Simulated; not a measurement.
C₉H₁₆B⁻, a doped cluster cut from the lattice of diamond (B on a surface site). Total charge -1; singlet. Geometry PBE-D4/def2-SVP, basis def2-TZVP.

```xyz
26

C     0.2621    0.3715   -1.7076
C     0.6113   -1.7184   -0.3224
C     1.6597    0.4781    0.3739
C    -0.5565    1.6522    0.2890
C    -0.2587   -0.3580    1.7986
C    -1.7429   -0.4714   -0.4123
C     1.2574   -0.4103   -0.8232
C    -0.9941    0.7823   -0.9093
B    -0.7384   -1.3536    0.5652
C     0.4257    0.8906    1.2053
H    -0.0376   -0.2569   -2.5775
H     0.7595    1.2805   -2.1256
H     0.3692   -2.3636   -1.2030
H     1.3635   -2.2878    0.2777
H     2.1918    1.3896    0.0074
H     2.3791   -0.0728    1.0222
H    -0.0789    2.5926   -0.0799
H    -1.4531    1.9581    0.8753
H     0.4551   -0.8677    2.4922
H    -1.1215   -0.0327    2.4310
H    -2.0883   -1.0620   -1.2966
H    -2.6704   -0.1511    0.1240
H     2.1779   -0.6060   -1.4313
H    -1.6351    1.4136   -1.5769
H    -1.3060   -2.3940    0.9997
H     0.7693    1.5972    2.0040
```

| run | HOMO (eV) | LUMO (eV) |
| --- | --- | --- |
| A | -0.83 | 3.56 |
| B | -0.77 | 3.65 |
| C | -5.04 | 6.75 |
| D | -1.04 | 4.14 |
| E | -2.03 | 4.31 |
| F | -0.94 | 3.38 |

Single mean-field runs in def2-TZVP are fitted with def2-universal-jkfit.

Problem. The runs used HF, LDA (SPW92), PBE, PBE0, r2SCAN, revPBE. Estimate which is which.

Solution. A PBE (0 % exact exchange); B revPBE (0 % exact exchange); C HF (100 % exact exchange); D r2SCAN (0 % exact exchange); E PBE0 (25 % exact exchange); F LDA (SPW92) (0 % exact exchange). Exact exchange lowers occupied and raises empty levels; among semilocal functionals meta-GGAs tend to open the gap a little, and such runs are hard to tell apart. The gap grows from 4.31 eV (LDA (SPW92)) to 11.79 eV (HF).

Time and hardware: 6 timed runs behind this (inputs of 26 atoms) took 2.2 to 6 s of wall time each (median 4.8 s), on one NVIDIA H100 GPU, with 2 threads of AMD EPYC 7R13. Of these: PBE-D4/def2-TZVP single point, 6 s. Launch command: `dft run in.yaml --threads 2 --pin off --events-out ev --progress --plain --max-ram 32768MiB --backend cuda --devices 0, --max-vram 18GiB`. The hosts and some GPUs were shared with other jobs. The program was a development build.
